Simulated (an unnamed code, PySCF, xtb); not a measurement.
Gas-phase reaction R1 + R2 → P1, each structure at its B3LYP-D3(BJ)/def2-TZVP stationary point, reached from a drawn start (curvature not checked).
P1, FH3O (SMILES F.O) (charge 0, multiplicity 1):
```xyz
5

O      0.1655     0.0645     0.7099
H     -0.4929    -0.4498     1.1903
H      1.0074    -0.3876     0.8345
H     -0.2299     0.3416    -0.9102
F     -0.4499     0.4313    -1.8244
```
R1, H2O (SMILES O) (charge 0, multiplicity 1):
| atom | x (Å) | y (Å) | z (Å) |
|---|---|---|---|
| O | 0.0000 | 0.0000 | 0.3896 |
| H | 0.0000 | 0.7650 | -0.1949 |
| H | 0.0000 | -0.7650 | -0.1949 |
R2: HF (SMILES F), charge 0, multiplicity 1.

P less R. No zero-point or thermal terms. One arrangement of each flexible species, with no search for the lowest. No counterpoise correction.

Frozen-core correlation throughout.

The values were computed with the unnamed code with Gaussian orbitals; PySCF for the D3/D4 terms; xtb for the GFN methods. No computed number here is a measurement.

**Question.** One of these levels gives -34.6 kJ/mol for the reaction energy. Which?
A. BLYP-D4/def2-TZVPPD
B. SCS-MP2/aug-cc-pVQZ
C. HF/aug-cc-pVQZ
D. GFN2-xTB

**Answer.** B, SCS-MP2/aug-cc-pVQZ. The others give -41.3 (GFN2-xTB), -28.4 (HF/aug-cc-pVQZ), -37.5 (BLYP-D4/def2-TZVPPD)
